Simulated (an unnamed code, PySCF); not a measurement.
Dimer: GeH4O2 (SMILES [OH][GeH2][OH]) (first 7 atoms) with CH4 (SMILES C); geometry from B3LYP-D3(BJ)/def2-TZVP.
(charge 0, multiplicity 1):
```xyz
12

O      1.0036    -0.9543    -0.0097
Ge    -0.4769     0.0225    -0.2424
O     -0.3037     1.5951     0.5834
H      1.7881    -0.5392    -0.3830
H     -0.6777     0.4025    -1.7147
H     -1.5773    -0.8407     0.3862
H     -0.1994     1.5004     1.5363
C      0.3812    -0.1175     3.5292
H      0.5535    -0.6589     4.4581
H      0.8506     0.8642     3.6014
H      0.8138    -0.6714     2.6972
H     -0.6936    -0.0060     3.3823
```

Monomers are frozen at their geometry in the pair; levels with a basis set take the counterpoise correction.

Cores are frozen in the correlated methods. Filled d and f shells under p-block atoms count as core. CBS(a, b) extrapolates the correlation energy as X⁻³ and adds the Hartree–Fock energy of set b.

The values were computed with the unnamed code; PySCF for the dispersion terms.

PBE/def2-TZVPPD gives -3.1 kJ/mol for the interaction energy.

How do the other levels lie against it? Give each less PBE: PBE-D3(BJ)/def2-TZVPPD, r2SCAN/def2-TZVPPD, B3LYP/def2-TZVPPD, wB97M-V/def2-TZVPPD, B2PLYP/def2-TZVPPD, MP2/CBS(aug-cc-pVDZ, aug-cc-pVTZ), MP2/CBS(aug-cc-pVDZ, aug-cc-pVTZ) + ΔCCSD(T)/aug-cc-pVDZ.

PBE-D3(BJ)/def2-TZVPPD -5.4; r2SCAN/def2-TZVPPD -3.0; B3LYP/def2-TZVPPD 3.7; wB97M-V/def2-TZVPPD -4.3; B2PLYP/def2-TZVPPD 0.8; MP2/CBS(aug-cc-pVDZ, aug-cc-pVTZ) -3.9; MP2/CBS(aug-cc-pVDZ, aug-cc-pVTZ) + ΔCCSD(T)/aug-cc-pVDZ -4.3 kJ/mol. 2 of 7 lie above PBE; the widest gap is to PBE-D3(BJ)/def2-TZVPPD.
